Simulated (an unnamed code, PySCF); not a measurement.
C₄H₁₁NSi, SMILES C(/[Si@@H](N)C)=C\C. Atoms are numbered in the order given.

```xyz
17

C      3.1289    -0.4930     0.2443
C      1.6928    -0.3230    -0.1525
C      0.7820     0.4515     0.4589
Si    -1.0016     0.5803    -0.1127
C     -2.1440     0.0557     1.2873
N     -1.3484    -0.3967    -1.5125
H      3.3823     0.1084     1.1306
H      3.3562    -1.5508     0.4667
H      3.8046    -0.1992    -0.5786
H      1.3735    -0.8975    -1.0347
H      1.1110     1.0254     1.3390
H     -1.2829     1.9972    -0.4990
H     -3.2010     0.1780     1.0032
H     -1.9560     0.6555     2.1928
H     -1.9764    -1.0020     1.5505
H     -1.3517    -1.4092    -1.4288
H     -0.9855    -0.1205    -2.4199
```
Charge 0, spin multiplicity 1.

Geometry: B3LYP-D3(BJ)/def2-SVP. The structure was generated by enumeration; whether it is a known compound was not checked. The values are those of a single conformer.

Two levels are set side by side: PBE-D3(BJ)/def2-SVP (unnamed code) and B3LYP-D3(BJ)/def2-SVP (unnamed code). Each level has its own optimised geometry; the coordinates shown are those of the second. Frequencies come from the Hessian of PySCF at each geometry. Differences are taken from unrounded values.

```tsv
quantity	B3LYP-D3(BJ)
mean bond length (Å)	1.293
bond C1–C2 (Å)	1.500
bond C2–C3 (Å)	1.343
bond C3–Si4 (Å)	1.877
bond Si4–C5 (Å)	1.882
bond Si4–N6 (Å)	1.742
bond C1–H7 (Å)	1.101
bond C1–H8 (Å)	1.105
bond C1–H9 (Å)	1.104
bond C2–H10 (Å)	1.100
bond C3–H11 (Å)	1.101
bond Si4–H12 (Å)	1.495
bond C5–H13 (Å)	1.101
bond C5–H14 (Å)	1.102
bond C5–H15 (Å)	1.103
bond N6–H16 (Å)	1.016
bond N6–H17 (Å)	1.016
highest harmonic wavenumber (cm⁻¹)	3653
mean harmonic wavenumber (cm⁻¹)	1378
zero-point energy (kcal/mol)	88.65
```

What does PBE-D3(BJ) give, and how far is it from B3LYP-D3(BJ)? (Estimate from the structure and the level; the computed values follow.)


```json
[
 {"quantity": "mean bond length (Å)", "PBE-D3(BJ)": "1.301", "PBE-D3(BJ) minus B3LYP-D3(BJ)": "0.008"},
 {"quantity": "bond C1–C2 (Å)", "PBE-D3(BJ)": "1.499", "PBE-D3(BJ) minus B3LYP-D3(BJ)": "0.000"},
 {"quantity": "bond C2–C3 (Å)", "PBE-D3(BJ)": "1.352", "PBE-D3(BJ) minus B3LYP-D3(BJ)": "0.009"},
 {"quantity": "bond C3–Si4 (Å)", "PBE-D3(BJ)": "1.884", "PBE-D3(BJ) minus B3LYP-D3(BJ)": "0.006"},
 {"quantity": "bond Si4–C5 (Å)", "PBE-D3(BJ)": "1.887", "PBE-D3(BJ) minus B3LYP-D3(BJ)": "0.006"},
 {"quantity": "bond Si4–N6 (Å)", "PBE-D3(BJ)": "1.754", "PBE-D3(BJ) minus B3LYP-D3(BJ)": "0.012"},
 {"quantity": "bond C1–H7 (Å)", "PBE-D3(BJ)": "1.108", "PBE-D3(BJ) minus B3LYP-D3(BJ)": "0.007"},
 {"quantity": "bond C1–H8 (Å)", "PBE-D3(BJ)": "1.112", "PBE-D3(BJ) minus B3LYP-D3(BJ)": "0.007"},
 {"quantity": "bond C1–H9 (Å)", "PBE-D3(BJ)": "1.112", "PBE-D3(BJ) minus B3LYP-D3(BJ)": "0.008"},
 {"quantity": "bond C2–H10 (Å)", "PBE-D3(BJ)": "1.109", "PBE-D3(BJ) minus B3LYP-D3(BJ)": "0.009"},
 {"quantity": "bond C3–H11 (Å)", "PBE-D3(BJ)": "1.109", "PBE-D3(BJ) minus B3LYP-D3(BJ)": "0.008"},
 {"quantity": "bond Si4–H12 (Å)", "PBE-D3(BJ)": "1.509", "PBE-D3(BJ) minus B3LYP-D3(BJ)": "0.014"},
 {"quantity": "bond C5–H13 (Å)", "PBE-D3(BJ)": "1.108", "PBE-D3(BJ) minus B3LYP-D3(BJ)": "0.007"},
 {"quantity": "bond C5–H14 (Å)", "PBE-D3(BJ)": "1.109", "PBE-D3(BJ) minus B3LYP-D3(BJ)": "0.007"},
 {"quantity": "bond C5–H15 (Å)", "PBE-D3(BJ)": "1.110", "PBE-D3(BJ) minus B3LYP-D3(BJ)": "0.007"},
 {"quantity": "bond N6–H16 (Å)", "PBE-D3(BJ)": "1.024", "PBE-D3(BJ) minus B3LYP-D3(BJ)": "0.008"},
 {"quantity": "bond N6–H17 (Å)", "PBE-D3(BJ)": "1.024", "PBE-D3(BJ) minus B3LYP-D3(BJ)": "0.008"},
 {"quantity": "highest harmonic wavenumber (cm⁻¹)", "PBE-D3(BJ)": "3573", "PBE-D3(BJ) minus B3LYP-D3(BJ)": "-81"},
 {"quantity": "mean harmonic wavenumber (cm⁻¹)", "PBE-D3(BJ)": "1343", "PBE-D3(BJ) minus B3LYP-D3(BJ)": "-35"},
 {"quantity": "zero-point energy (kcal/mol)", "PBE-D3(BJ)": "86.43", "PBE-D3(BJ) minus B3LYP-D3(BJ)": "-2.23"}
]
```

Exact exchange shortens and stiffens bonds; PBE has none. Differences between two approximate levels are no errors against the true value.
